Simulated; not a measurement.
Values are calculated unless marked as measured or tabulated.
Initial-state core-level shifts of the radon ion Rn3+ when its valence configuration changes from [Hg] 6p3. Level of theory: scalar-relativistic Kohn-Sham, r2SCAN, spin-unpolarised, spherical densities, finite nucleus; meta-GGA in the generalised Kohn-Sham scheme; Fermi nuclear charge, rms radius 5.6915 fm (a radial shooting solver on a logarithmic mesh with Libxc functionals). Shifts are changes of the shell-averaged eigenvalues in eV (positive: less bound); the change of the density at the nucleus, which sets a Mossbauer isomer shift, is in e/bohr^3, on a base of 4.092e+06.

\begin{tabular}{lrrrrr}
valence & 1s & 3s & 3p & 4d & density at nucleus \\ \hline
[Xe] 4f14 5d10 6s1.5 6p3.5 & -0.923 & -0.908 & -0.908 & -0.903 & -304.4 \\
[Xe] 4f14 5d10 6s1 6p4 & -1.837 & -1.807 & -1.807 & -1.797 & -611.7 \\
[Xe] 4f12 5d10 6s2 6p5 & -50.383 & -58.663 & -58.558 & -46.455 & +877.7 \\
[Xe] 4f14 5d8 6s2 6p5 & -15.581 & -15.739 & -15.728 & -15.183 & +249.0 \\
[Xe] 4f13.5 5d10 6s2 6p3.5 & -12.334 & -14.356 & -14.332 & -11.468 & +213.3 \\
[Xe] 4f13.5 5d9 6s2 6p4.5 & -20.196 & -22.297 & -22.267 & -19.123 & +339.5 \\
[Xe] 4f14 5d9 6s2 6p4 & -7.767 & -7.848 & -7.842 & -7.587 & +122.5 \\
[Xe] 4f13 5d10 6s2 6p4 & -24.844 & -28.919 & -28.870 & -23.035 & +430.8 \\
[Xe] 4f12 5d10 6s1 6p6 & -52.141 & -60.395 & -60.290 & -48.171 & +174.8 \\
\end{tabular}

Cost: 10 timed runs behind this took 0.19 to 0.21 s of wall time each (median 0.2 s), on one thread (processor not recorded).
